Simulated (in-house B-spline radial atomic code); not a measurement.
# The francium ion Fr⁶⁺: [Xe] 4f14 5d10 5g1 6s2 (an excited or competing configuration)

Computed with a radial B-spline atomic code at the basis-set limit: Dirac-Hartree-Fock, average of configuration, Fermi nucleus of rms radius 5.6951 fm.

Screening seen three ways: the hydrogenic charge with the same mean radius, Z_r = [3n² - l(l+1)]/(2<r>), the one with the same energy, Z_e = n√(-2ε), and Slater's rules. Values are occupation-weighted means over j. An effective charge above Z reflects the relativistic contraction of the inner shells.

```tsv
shell	electrons	ε (eV)	<r> (bohr)	Z_r	Z_e	Slater
1s	2	-101910	0.0148	101.34	86.55	86.70
2s	2	-18864	0.06146	97.63	74.47	82.85
2p	6	-16188	0.05652	88.46	68.99	82.85
3s	2	-4787.8	0.1596	84.57	56.28	75.75
3p	6	-4010.3	0.1621	77.14	51.51	75.75
3d	10	-3173.7	0.1485	70.70	45.82	65.85
4s	2	-1257.9	0.3497	68.63	38.46	59.25
4p	6	-995.84	0.3722	61.80	34.22	59.25
4d	10	-680.76	0.3901	53.83	28.29	47.85
4f	14	-349.81	0.3963	45.42	20.28	36.45
5s	2	-324.04	0.7551	49.66	24.40	29.35
5p	6	-242.66	0.845	43.20	21.12	29.35
5d	10	-141.7	1.011	34.12	16.14	15.85
6s	2	-98.355	1.625	33.24	16.13	10.50
5g	1	-27.076	3.779	7.28	7.05	-
```

The least bound orbital is 5g7/2 at -27.07 eV, and it is also the most diffuse (<r> = 3.78 bohr).

Spin-orbit splittings of the orbital energies (j = l + 1/2 above j = l - 1/2 when positive): 2p 2913 eV, 3p 668.6 eV, 3d 138.2 eV, 4p 171.4 eV, 4d 32.17 eV, 4f 7.808 eV, 5p 36.85 eV, 5d 5.302 eV, 5g -0.007281 eV.

For the 1s electron the small component carries 11.2 % of the norm, the zero-frequency Breit interaction raises the level by 420.5 eV, self-energy by 280.1 eV, and vacuum polarisation lowers it by 64.53 eV.

Time and hardware: the run behind this took 1.9 s of wall time on one thread (processor not recorded).
